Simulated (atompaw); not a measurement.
**PBEsol PAW (atompaw) dataset for Ge, scalar-relativistic all-electron reference.**

- Element: germanium (Ge)
- Generator: atompaw 4.2.0.5
- Type: PAW
- Functional: PBEsol
- Relativity: scalar-relativistic
- Frozen core: [Ar]
- Valence charge: 14
- Reference configuration: 3d10 4s2 4p1.75 (charge +0.25)
- Partial waves: 4s (bound); 4s channel at 0.2 Ry; 4p (bound); 4p channel at 1.95 Ry; 3d (bound); 3d channel at 1.95 Ry
- Local potential: bessel scheme, radius 1.60 bohr
- Core correction: smooth core density matched at 1.30 bohr
- Augmentation charge: sinc compensation charge, radius 1.60 bohr; PAW radius 2.05 bohr; waves and projectors: bloechl

All-electron outer shells of the reference configuration (PBEsol, scalar-relativistic, ld1.x):

```tsv
shell	level (eV)	outermost node (bohr)	outermost maximum (bohr)
3s	-170.16	0.26	0.54
3p	-117.47	0.23	0.54
3d	-31.36	–	0.50
4s	-13.63	0.77	1.73
4p	-5.59	0.82	2.19
```

Does the generator finish with these settings?

No. atompaw 4.2.0.5 stopped with "atompaw: terminating projector 1000": the iteration for the Blöchl projector did not settle.

The atompaw run behind this lasted 9 s of wall time on one thread (processor not recorded).
